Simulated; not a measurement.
Input:

```yaml
crystal:
  periodic: [false, false, false]
  atoms:
    - { symbol: Ga, position_ang: [0.0, 0.0, 0.0] }
    - { symbol: H, position_ang: [0.9098, 0.0, 1.5183] }
    - { symbol: Cl, position_ang: [2.4075, 0.0, 0.3969] }
    - { symbol: Cl, position_ang: [-1.9398, 0.0, -1.12] }
basis:
  gaussian: { orbitals: def2-SVP }
hamiltonian:
  xc: pbe
relax:
  f_tol: 0.15
  max_steps: 25
  restrain:
    - { distance: [1, 2], at: 1.37, k: 30.0 }
    - { distance: [0, 1], at: 2.77, k: 30.0 }
    - { distance: [0, 2], at: 3.44, k: 30.0 }
```

Run as:

```bash
$ dft run input.yaml --threads 1 --pin off --max-ram 2048MiB --backend cpu --events-out ev --progress --plain --runs-dir out
```

Hardware: 1 thread of Intel(R) Xeon(R) 6975P-C (Granite Rapids), with other jobs on the host.

Q: Roughly how long does this run take, and how much memory?

A: 12 s, with a peak of 0.14 GiB, for 14 ionic steps.
